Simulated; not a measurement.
Process, species as SMILES: CC(F)F [1,1-difluoroethane] -> [CH2]C(F)F + H atom (the C-H bond at the site shown breaks; other sites are not compared here)
Structures are relaxed separately at B3LYP-D3(BJ)/def2-TZVP, one conformer each, not searched for the lowest.

Quantity: bond dissociation energy (electronic energy difference), in kcal/mol. Correlated levels leave the core frozen unless marked. Open shells are spin-unrestricted. No spin-orbit coupling. Non-relativistic. CBS marks a two-point X^-3 extrapolation of the correlation energy; Hartree-Fock from the larger set (for Q and 5 zeta extrapolated as (X+1)exp(-9√X)).

CCSD(T)/CBS(cc-pVQZ,cc-pV5Z) gives 112.8 kcal/mol.

**Question.** Another calculation gave 110.1 kcal/mol. Which level was it?
A. r2SCAN/def2-TZVPD
B. SVWN5/def2-TZVPD
C. B2GP-PLYP/def2-TZVPD

**Answer.** C, B2GP-PLYP/def2-TZVPD. The others give 107.1 (r2SCAN), 121.4 (SVWN5) kcal/mol.
